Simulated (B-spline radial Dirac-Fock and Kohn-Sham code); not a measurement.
# Auger decay of the 3d5/2 hole in Th⁶⁺

System: thorium as Th⁶⁺, [Xe] 4f14 5d10 6s2 6p4.

These are calculated numbers from a B-spline atomic structure program; the model is independent-particle rates on relativistic LDA orbitals of the hole state (multipoles up to L = 3, Coulomb Auger matrix elements, transition energies from Dirac-Fock). Kinetic energies are configuration averages from the vacuum level; the two-hole energies are estimated from single-hole states.

```
transition  kinetic energy (eV)  width (meV)  share (%)
   M5-N2N3               1066.8         16.7        0.5
   M5-N1N5               1200.9          111        3.3
   M5-N2N5               1358.3          113        3.4
   M5-N1N7               1544.9         57.7        1.7
   M5-N3N5               1566.8          165        4.9
   M5-N2N7               1703.0         34.3        1.0
   M5-N4N5               1818.0          237        7.1
   M5-N5N5               1856.7          262        7.9
   M5-N4N7               2163.2          141        4.2
   M5-N3O5               2176.6         20.6        0.6
   M5-N5N6               2192.1          219        6.6
   M5-N5N7               2203.8          354       10.6
   M5-N5O1               2252.0         23.5        0.7
   M5-N5O2               2315.5         25.1        0.8
   M5-N5O3                    –         37.5        1.1
   M5-N4O5               2431.2         30.0        0.9
   M5-N5O4               2461.5         42.9        1.3
   M5-N5O5               2469.2         81.0        2.4
   M5-N6N6               2528.5         19.2        0.6
   M5-N6N7               2536.8          610       18.3
   M5-N7N7               2547.1          417       12.5
   M5-N6O5               2805.4         26.0        0.8
   M5-N7O4               2807.2         23.8        0.7
   M5-N7O5               2814.8         51.0        1.5
```

A dash stands for an energy that rests on an unreliable hole state.

The listed channels hold 94 % of the non-radiative rate. Summed by principal shells, of 3.33 eV in all: MNN 85.4 %, MNO 13.1 %, MOO 0.7 %, MNP 0.7 %.
